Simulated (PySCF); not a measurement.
## Computed properties of C3H6OSi, SMILES O1C[SiH2]C=C1

C₃H₆OSi, SMILES [SiH2]1COC=C1. The structure is a stationary point at PBE0-D3(BJ)/def2-SVP. The structure was generated by enumeration, and PubChem lists no compound with its InChIKey, so it may never have been made. Other conformers were not sampled. All values are computed for the isolated molecule unless a solvent is named; none is compared with measurement here.

**Structure.** The optimised structure has Cs symmetry. All 27 harmonic modes at PBE0-D3(BJ)/def2-SVP (PySCF) are real, so it is a minimum. With heavy atoms numbered as in [CH:1]1=[CH:2][SiH2:3][CH2:4][O:5]1, the shortest bond between them is C1–O5 at 1.340 Å and the longest Si3–C4 at 1.921 Å.

**Vibrations.** The strongest infrared lines (harmonic, unscaled, degenerate partners summed) lie at 1652 cm⁻¹ (203 km/mol, C 87 %, H 9 %), 2210 cm⁻¹ (139 km/mol, H 96 %), 985 cm⁻¹ (129 km/mol, H 96 %). The softest mode is at 124 cm⁻¹ and the zero-point energy is 51.5 kcal/mol.

**Electronic structure.** CAM-B3LYP/def2-TZVP (PySCF) places the frontier levels at -8.00 and 1.27 eV, a gap of 9.27 eV, and gives a dipole moment of 0.23 D and a mean polarisability of 61.4 bohr³. PBE/def2-TZVP (PySCF) at the same geometry gives -5.53 and -0.86 eV, so its gap is 4.60 eV narrower. An orbital gap is neither the optical nor the fundamental gap.

**Excitations.** TDDFT-PBE0/def2-SVPD (PySCF) has S1 at 5.95 eV (208 nm, f = 0.000, dark); the most intense of the 10 singlets computed lies at 6.01 eV (f = 0.14). T1 (TDA) is at 4.03 eV. TDDFT-PBE/def2-SVPD (PySCF) puts S1 at 5.29 eV. No vertical singlet excitation falls in the visible range (under 3.1 eV).

**NMR.** GIAO shifts at B3LYP/pcSseg-1 (PySCF) (non-relativistic, atoms alike by connectivity averaged): ¹³C from 59.0 to 175.7 ppm against TMS; ¹H from 4.2 to 7.2 ppm against TMS; ²⁹Si at -36.3 ppm against TMS.

**Solvation.** SMD-B3LYP/def2-SVP (PySCF) gives 0.8 kcal/mol in water, -1.6 kcal/mol in n-hexane, -1.7 kcal/mol in cyclohexanone (1 M in both phases, gas-phase geometry).
